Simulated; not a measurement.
Reactions of C$_{2}$H$_{8}$FNOSi, SMILES `CN[SiH](F)OC`.

Isolated molecules relaxed with PBE0-D4/def2-TZVP; ΔE leaves out vibrations. CCSD(T)/CBS is the MP2 limit (def2-TZVPP, def2-QZVPP) plus CCSD(T) − MP2 in def2-TZVPP, frozen cores. This one scheme is used for every species, atoms too. For atomizations the MP2-based limit and the directly extrapolated one differ by several kJ/mol either way, and by 10 to 25 for some Ge, Se and Sn compounds, so smaller differences from it don't rank the levels. DFT in def2-TZVPP. Open shells (•) are unrestricted, without spin–orbit coupling. Spin–orbit coupling would lower the free atoms: a little for C, F, O, Si. def2 core potentials past Kr. For Ge, Se, Sn, W outer-core shells are correlated without core-valence functions, so the limit isn't a true one: a few kJ/mol of doubt a bond, and 10 to 20 or more in all where bonds break to atoms. Scalar relativity is left out up to krypton. Each species was taken in one conformer, which may not be the lowest.

```csv
reaction,B2PLYP (kJ/mol),ωB97M-V (kJ/mol),PBE0-D4 (kJ/mol),ωB97X-V (kJ/mol),CCSD(T)/CBS(def2) (kJ/mol)
`CN[SiH](F)OC` + `O[SiH2]F` → `CO[SiH](F)O[SiH2]F` + CH₃NH₂,-61,-58,-56,-59,-62
`CN[SiH](F)OC` → `[CH2]` (triplet) + `CO[SiH](N)F`,387,398,395,408,394
`CN[SiH](F)OC` → `CC[Si](N)(O)F`,-130,-137,-137,-129,-139
`CN[SiH](F)OC` + `[NH]=[W](=[NH])([OH])[Cl]` → `CN[SiH](Cl)OC` + `[NH]=[W](=[NH])([OH])[F]`,59,48,48,45,60
`CN[SiH](F)OC` + `[F][GeH3]` → `CO[SiH2]F` + `C[NH][GeH2][F]`,49,54,53,51,48
`CN[SiH](F)OC` + H₂ → `CN[SiH2]OC` + H–F,145,145,135,144,141
`CN[SiH](F)OC` + H₂Se → `CO[SiH](F)[SeH]` + CH₃NH₂,15,15,7,14,11
`CN[SiH](F)OC` + `[SiH3][SiH2]CCl` → `CO[SiH](F)[SiH3]` + `CN[SiH2]CCl`,30,31,32,29,31
`CN[SiH](F)OC` + `C[O][SnH]([CH3])[SH]` → `CN[SiH](C)F` + `C[O][SnH]([SH])[O]C`,76,75,73,72,74
`CN[SiH](F)OC` → 2 C• + F• + 8 H• + N• + O• + Si•,5361,5430,5392,5429,5423
```

Largest T1 diagnostic: 0.020, for `[NH]=[W](=[NH])([OH])[F]`.

Wall-clock times of runs on species here (2 to 14 atoms): PBE0-D4/def2-TZVPP single point (24 runs), 0.05 to 18 s each on 2 to 4 threads, plus one NVIDIA H100 GPU for 7 of the runs; PBE0-D4/def2-TZVP vibrational analysis (16 runs), 0.15 s to 3.5 min each on 2 to 4 threads, plus one NVIDIA H100 GPU for one of the runs. They ran on various AMD EPYC, Arm Neoverse and Intel Xeon processors (where recorded). Some hosts and some GPUs were shared, and the program was a development build.
